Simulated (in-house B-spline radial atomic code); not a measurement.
Configurations of Pu V (Pu4+), with energies counted from [Rn] (5f5/2)4. Computed with a radial B-spline atomic code at the basis-set limit: Dirac-Hartree-Fock, average of each configuration as written, Fermi nucleus of rms radius 5.8948 fm. Energies include first-order Breit, QED and recoil terms.

Occupations are held fixed; configurations that lie above the ionisation limit could autoionise.

```csv
configuration,E - E(ref) (eV),highest orbital,its <r> (bohr)
[Rn] (5f5/2)2 (5f7/2)1 10s1,42.037,10s1/2,11.45
[Xe] 4f14 5d10 (5f5/2)2 (5f7/2)2 6s2 (6p1/2)2 (6p3/2)3 (10p1/2)1,58.358,10p1/2,12.37
[Xe] 4f14 5d10 (5f7/2)4 6s2 (6p1/2)1 (6p3/2)4 (10f5/2)1,74.172,10f5/2,19.03
[Xe] 4f14 (5d3/2)4 (5d5/2)5 (5f7/2)4 6s2 6p6 (7d3/2)1,143.39,7d3/2,4.584
[Xe] (4f5/2)6 (4f7/2)7 5d10 (5f5/2)4 6s2 6p6 (10p3/2)1,468.19,10p3/2,12.82
```

Q: Order these further configurations by energy, lowest first.
A. [Rn] (5f5/2)2 (5f7/2)2
B. [Xe] 4f14 5d10 (5f7/2)4 6s2 (6p1/2)2 (6p3/2)3 7s1
C. [Rn] (5f5/2)1 (5f7/2)2 (10d5/2)1
D. [Rn] (5f5/2)3 (5f7/2)1
E. [Rn] (5f7/2)4

A: D (2.0653 eV), A (3.5555 eV), E (4.8031 eV), B (32.648 eV), C (45.664 eV).

Q: How far above the reference does [Rn] (5f5/2)2 (5f7/2)1 (7p3/2)1 lie?

A: 23.241 eV; its least bound orbital is 7p3/2 with <r> = 3.656 bohr.

Time and hardware: 12 timed runs behind this needed 2.5 to 5.7 s of wall time each (median 2.9 s), on one thread (processor not recorded).
